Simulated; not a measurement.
The dubnium ion Db+, configuration [Rn] 5f14 6d2 7s2. Calculated with a radial shooting solver on a logarithmic mesh with Libxc functionals: scalar-relativistic Kohn-Sham, OLYP, spin-polarised, spherical densities, finite nucleus; open shells are filled with parallel spins first (spin-orbit coupling, left out, can overturn this in heavy ions); Fermi nuclear charge, rms radius 5.96 fm (estimated from 0.836 A^(1/3) + 0.57 fm).

Local quantities along the radius. ELF = 1/(1 + alpha^2) is the electron localisation function; alpha = (tau - tau_W)/tau_unif compares the Pauli kinetic energy density with that of the uniform gas (summed over spins). tau is taken from the large components.

```
   r/bohr * ELF (the largest magnitude, 1, reaches the edge; | marks zero)
0.0007645 |                                                      *
0.0008972 |                                                      *
 0.001044 |                                                      *
 0.001226 |                                                      *
 0.001438 |                                                      *
 0.001674 |                                                      *
 0.001965 |                                                      *
 0.002306 |                                                      *
 0.002684 |                                                      *
  0.00315 |                                                      *
 0.003697 |                                                      *
 0.004304 |                                                     *
  0.00505 |                                                     *
 0.005927 |                                                    *
   0.0069 |                                                  *
 0.008097 |                                             *
 0.009502 |                                     *
  0.01106 |                            *
  0.01298 |                     *
  0.01523 |                 *
  0.01773 |                   *
  0.02081 |                         *
  0.02442 |                                 *
  0.02843 |                                      *
  0.03336 |                                        *
  0.03915 |                                      *
  0.04558 |                               *
  0.05349 |                      *
  0.06277 |                  *
  0.07307 |                       *
  0.08575 |                                *
   0.1006 |                                     *
   0.1172 |                                   *
   0.1375 |                         *
   0.1613 |                 *
   0.1878 |                     *
   0.2204 |                                 *
   0.2587 |                                      *
   0.3011 |                                  *
   0.3534 |                      *
   0.4147 |               *
   0.4827 |                       *
   0.5665 |                                 *
   0.6648 |                                  *
   0.7739 |                             *
   0.9082 |                         *
    1.066 |                         *
    1.241 |                          *
    1.456 |                          *
    1.709 |                     *
    1.989 |                *
    2.334 |               *
    2.739 |                  *
    3.189 |                       *
    3.742 |                        *
    4.392 |                   *
    5.113 |          *
        6 |  *
    7.041 |*
    8.197 *
    9.619 *
```

On this mesh the ELF has minima near r = 0.015, 0.063, 0.16, 0.41, 2.3 bohr, which separate the shells, and maxima near 0.033 (0.75), 0.10 (0.69), 0.26 (0.71), 0.66 (0.63), 1.2 (0.50), 3.7 (0.46).

Cost: the calculation behind this took 0.5 s of wall time on one thread (processor not recorded).
